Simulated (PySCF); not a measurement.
An unknown is described by computed data only.

Elements present: C, F, H and O. Monoisotopic mass: 176.0449 u.

| Item | Value |
| --- | --- |
| 13C NMR | chemical shifts (computed TMS as zero) by class: 159.4 (1 C), 130.5 (1 C), 129.7 (1 C), 127.1 (1 C), 126.8 (1 C), 121.9 (1 C), 120.5 (1 C), 32.1 (1 C) ppm [GIAO PBE0/pcSseg-1] |
| 1H NMR | chemical shifts (computed TMS as zero) by class: 7.08 (1 H), 6.66 (1 H), 6.55 (1 H), 5.64 (1 H), 5.38 (1 H), 2.24 (2 H) ppm [GIAO PBE0/pcSseg-1] |
| Dipole | 3.30 D [PBE0/pcSseg-1] |
| NMR, other nuclei | isotropic shieldings of nuclei other than C and H, by class: 163 (1 O), 241 (3 F) ppm [GIAO PBE0/pcSseg-1] |
| Rotational structure | rotational constants A, B, C: 2.245, 0.552, 0.496 GHz [GFN2-xTB] |

The electronic properties come from PySCF, for the isolated species, density fitting. Levels stand in brackets. Isolated species at its GFN2-xTB geometry (one conformer only). NMR classes are plain means over equivalent atoms (diastereotopic ones count apart unless rotation or inversion swaps them), as if these changed places fast.

Question: Which formula fits the mass and the elements?

Answer: C8H7F3O (calculated 176.0449). No other formula that holds each of these elements comes within 0.0003 u with a fitting electron parity and a possible valence count.

Question: Give a SMILES that accounts for the data.

Answer: Numbering: `[F:1][C:2]([F:3])([F:4])[O:5][C:6]1=[CH:7][CH:8]=[CH:9][CH2:10][CH:11]=[CH:12]1`. Its formula, C8H7F3O, gives 4 degrees of unsaturation: 1 ring and 3 π bonds in the structure found. 8 carbons fall into 8 classes; from least to most shielded: vinylic carbon bearing oxygen [C6] (159.4 ppm), alkene CH carbon [C8] (130.5 ppm), CF3 carbon [C2] (129.7 ppm), alkene CH carbon [C12] (127.1 ppm), alkene CH carbon [C11] (126.8 ppm), alkene CH carbon [C9] (121.9 ppm), alkene CH carbon [C7] (120.5 ppm), allylic carbon [C10] (32.1 ppm). Hydrogen classes from least to most shielded: 1 H on an alkene CH carbon, C7 (7.08 ppm), 1 H on an alkene CH carbon, C8 (6.66 ppm), 1 H on an alkene CH carbon, C12 (6.55 ppm), 1 H on an alkene CH carbon, C11 (5.64 ppm), 1 H on an alkene CH carbon, C9 (5.38 ppm), 2 H on an allylic carbon, C10 (2.24 ppm, a mean of values up to 1.9 ppm apart in this geometry). The other shieldings belong to: 163 ppm, ether oxygen [O5]; 241 ppm, fluorine of a CF3 group [F1/F3/F4]. The optimised geometry has point group C1 and is an asymmetric top. Structure: `FC(F)(F)OC1=CC=CCC=C1`. Computed isomers that give other values at the same levels: `FC(F)(F)COc1ccccc1` (13C chemical shifts (computed TMS as zero) by class: 164.0 (1 C), 135.0 (2 C), 133.6 (1 C), 127.1 (1 C), 119.4 (2 C), 66.9 (1 C) ppm); `O[C@@H](c1ccccc1)C(F)(F)F` (13C chemical shifts (computed TMS as zero) by class: 139.1 (1 C), 135.1 (1 C), 134.1 (2 C), 134.0 (1 C), 133.7 (2 C), 79.0 (1 C) ppm); `Oc1ccc(CC(F)(F)F)cc1` (13C chemical shifts (computed TMS as zero) by class: 163.7 (1 C), 138.2 (2 C), 134.9 (1 C), 126.9 (1 C), 119.1 (2 C), 44.8 (1 C) ppm). The assignments are read from this structure; whether some other isomer fits the data as well wasn't checked.

Conformer computed: `[F:1][C:2]([F:3])([F:4])[O:5][C:6]1=[CH:7][CH:8]=[CH:9][CH2:10][CH:11]=[CH:12]1`: F1–C2–O5–C6 176°, C2–O5–C6–C7 6°.

Timing: 4 timed runs behind this (PBE0/pcSseg-1 NMR shielding; inputs of 19 atoms) needed 44 to 55 s of wall time each, on one thread (processor not recorded).
